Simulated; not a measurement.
Relaxation of CH$_{5}$NSi$_{2}$ (9 atoms, charge 0, multiplicity 1), to a largest force component of 0.015 eV/Å in at most 40 steps.

These are results of RKS PBE-D4/cc-pVDZ, not measurements.

```xyz
9
Properties=species:S:1:pos:R:3
N 1.779 1.246 -1.865
C 0.766 1.029 -1.207
Si 0.008 0.818 0.386
Si -0.721 -1.217 1.113
H 1.746 1.230 -2.881
H -0.915 1.951 0.516
H -1.801 -1.165 2.102
H -1.200 -2.008 -0.025
H 0.392 -1.950 1.727
```

Question: Where does it end, and by what steps?

Answer: It converged. After 21 steps the energy has fallen by 0.446 eV; H9 moved furthest, 0.81 Å.

```tsv
step	energy less start (eV)	largest force component (eV/Å)	accepted
0	0.0000	0.904	yes
1	-0.2419	1.064	yes
2	-0.1819	2.206	no
3	-0.3092	0.793	yes
4	-0.3634	0.500	yes
5	-0.3816	0.515	yes
6	-0.3808	0.439	no
7	-0.4157	0.278	yes
8	-0.4283	0.186	yes
9	-0.4327	0.417	yes
10	-0.4383	0.372	yes
11	-0.4371	0.405	no
12	-0.4413	0.056	yes
13	-0.4431	0.104	yes
14	-0.4442	0.103	yes
15	-0.4445	0.080	yes
16	-0.4450	0.066	yes
17	-0.4456	0.028	yes
18	-0.4459	0.023	yes
19	-0.4461	0.022	yes
20	-0.4462	0.016	yes
21	-0.4463	0.013	yes
```

```xyz
9
Properties=species:S:1:pos:R:3
N 1.729 1.037 -1.635
C 0.847 1.026 -0.797
Si -0.086 1.246 0.766
Si -0.632 -1.064 0.933
H 1.706 0.561 -2.547
H -1.306 1.897 0.114
H -1.353 -1.294 2.241
H -1.505 -1.616 -0.173
H 0.653 -1.860 0.964
```

Time of the run: 62 s on 1 thread of Arm Neoverse V2 (shared host), peak memory 0.13 GiB.
